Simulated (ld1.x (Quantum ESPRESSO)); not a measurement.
**Scattering properties, ultrasoft potential for tantalum**

* Element: Ta (Z = 73)
* Generator: ld1.x (Quantum ESPRESSO) 7.5
* Type: ultrasoft
* Functional: PBE
* Relativity: fully relativistic
* Frozen core: [Kr] 4d10 4f14
* Valence charge: 13
* Reference configuration: 5s2 5p6 5d3 6s1 6p0 (charge +1)
* Partial waves: 5s (bound): rcut 1.40, rcutus 1.60 bohr; 6s (bound): rcut 1.40, rcutus 1.60 bohr; 5p (bound): rcut 1.95, rcutus 2.05 bohr; 6p (bound, empty): rcut 1.95, rcutus 2.05 bohr; 5d (bound): rcut 2.35, rcutus 2.75 bohr; 5d channel at 2.8 Ry: rcut 2.35, rcutus 2.75 bohr
* Local potential: all-electron potential smoothed inside 2.50 bohr (lloc = -1)
* Core correction: none
* Augmentation charge: built from norm-conserving waves at rcut, not smoothed further

Open shells are filled in proportion to 2j + 1 (rel_dist='average').

The phase is arctan(r·u′/u) with u = r·R(r), unwrapped; energies in Ry, scanned from -8 to 5 Ry. A pole is an energy at which the radial function vanishes at the test radius. The pseudo phase is shifted by a multiple of π to meet the all-electron one at the reference energy, and phase errors are pseudo minus all-electron; the curves can meet again beyond the range given. Levels narrower than the energy grid can be missing from the lists of poles.

| channel | radius (bohr) | reference energy (Ry) | poles, all-electron | poles, pseudo | unbroken range about the reference energy with phases within 0.05 rad | phase error 1 Ry above the reference energy (rad) |
| --- | --- | --- | --- | --- | --- | --- |
| s | 3.01 | -0.85 | -5.87, 0.68 | -5.93, 1.56, 2.21 | not even at the reference energy | +0.188 |
| p1/2 | 3.01 | -0.52 | -3.86, 1.69 | -3.93, 1.84, 4.27 | not even at the reference energy | +0.278 |
| p3/2 | 3.01 | -0.47 | -3.20, 2.12 | -3.27, -1.23, 4.05 | not even at the reference energy | +1.039 |
| d3/2 | 3.01 | -0.80 | -0.44, 4.25 | -0.47 | not even at the reference energy | +0.034 |
| d5/2 | 3.01 | -0.75 | -0.36, 4.37 | -0.38 | not even at the reference energy | +0.034 |

A Bessel basis up to 400 Ry misses an occupied level by 2.03 Ry, so cutoffs and ghosts were not judged. The potential misses its own reference levels by up to 1.6 eV, so it is not fit for use.

Phases in the d5/2 channel:

```
E (Ry)  all-electron  pseudo
 -8.00         1.449   1.451
 -7.76         1.447   1.449
 -7.52         1.445   1.447
 -7.28         1.442   1.445
 -7.04         1.440   1.442
 -6.80         1.438   1.440
 -6.56         1.435   1.437
 -6.32         1.432   1.435
 -6.08         1.429   1.432
 -5.84         1.426   1.429
 -5.60         1.422   1.425
 -5.36         1.419   1.422
 -5.12         1.414   1.418
 -4.88         1.410   1.414
 -4.64         1.405   1.409
 -4.40         1.400   1.404
 -4.16         1.394   1.399
 -3.92         1.387   1.392
 -3.68         1.380   1.385
 -3.44         1.372   1.377
 -3.20         1.362   1.368
 -2.96         1.351   1.357
 -2.72         1.337   1.344
 -2.48         1.321   1.328
 -2.24         1.300   1.308
 -2.00         1.271   1.280
 -1.76         1.230   1.238
 -1.52         1.163   1.168
 -1.28         1.029   1.016
 -1.04         0.616   0.468
 -0.80        -0.795  -1.018
 -0.56        -1.412  -1.458
 -0.32        -1.591  -1.598
 -0.08        -1.684  -1.672
  0.16        -1.754  -1.726
  0.40        -1.819  -1.773
  0.64        -1.895  -1.821
  0.88        -1.997  -1.876
  1.12        -2.158  -1.946
  1.36        -2.455  -2.044
  1.60        -3.024  -2.195
  1.84        -3.705  -2.454
  2.08        -4.113  -2.906
  2.32        -4.320  -3.496
  2.56        -4.437  -3.936
  2.80        -4.512  -4.186
  3.04        -4.565  -4.331
  3.28        -4.604  -4.422
  3.52        -4.635  -4.485
  3.76        -4.661  -4.530
  4.00        -4.683  -4.565
  4.24        -4.702  -4.592
  4.48        -4.720  -4.615
  4.72        -4.737  -4.633
  4.96        -4.754  -4.649
```

The run behind this needed 3.6 s on one thread (processor not recorded).
